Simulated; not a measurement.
Reactions of CH$_{7}$AlFNSi (`C[N]([SiH3])[AlH][F]`).

Computed with an electronic-structure code on PBE0-D4/def2-TZVP structures; ΔE is electronic, products minus reactants. CCSD(T)/CBS adds triple-zeta CCSD(T) − MP2 to the extrapolated MP2 energy (def2 sets, frozen cores). This one scheme is used for every species. DFT in def2-TZVPP. For Se outer-core shells are correlated without core-valence functions, which leaves a few kJ/mol of doubt a bond. Scalar relativity is left out up to krypton. Each species was taken in one conformer, which may not be the lowest.

```tsv
reaction	ωB97X-V (kcal/mol)	PBE-D4 (kcal/mol)	CCSD(T)/CBS(def2) (kcal/mol)
`C[N]([SiH3])[AlH][F]` + `CCC(O)O` → `OC(O)C[SiH3]` + `C[N](C)[AlH][F]`	19.3	17.1	20.3
`C[N]([SiH3])[AlH][F]` + `C=C(F)SC` → `C=C(F)S[SiH3]` + `C[N](C)[AlH][F]`	4.8	3.2	5.5
`C[N]([SiH3])[AlH][F]` + `CNC` → `C[N](C)[AlH][F]` + `CN[SiH3]`	1.2	0.9	1.6
`C[N]([SiH3])[AlH][F]` + `C=C(O)[SiH3]` → `C=C([SiH3])[O][AlH][F]` + `CN[SiH3]`	-8.9	-7.6	-8.5
`C[N]([SiH3])[AlH][F]` + `O=CO` → `O=CO[SiH3]` + `C[NH][AlH][F]`	-7.1	-5.5	-7.1
`C[N]([SiH3])[AlH][F]` + `C=C=CO` → `C=C=COC` + `[F][AlH][NH][SiH3]`	-2.7	-1.6	-2.4
`C[N]([SiH3])[AlH][F]` + `C[Se][SiH](O)F` → `CO[SiH](F)[Se]C` + `[F][AlH][NH][SiH3]`	2.4	3.5	2.8
`C[N]([SiH3])[AlH][F]` + `N[Si](N)(O)O` → `N[Si](N)(O)O[SiH3]` + `C[NH][AlH][F]`	-13.7	-12.1	-13.5
```

Largest T1 diagnostic: 0.016, for `O=CO`.

Wall-clock times of runs on species here (5 to 14 atoms): PBE-D4/def2-TZVPP single point (20 runs), 1.4 to 4.6 s each on 2 to 4 threads, plus one NVIDIA H100 GPU for 2 of the runs; PBE0-D4/def2-TZVP vibrational analysis (12 runs), 51 s to 3.5 min each on 2 to 4 threads. They ran on various AMD EPYC, Arm Neoverse and Intel Xeon processors (where recorded). Some hosts and some GPUs were shared, so the times are rough. The program was a development build.
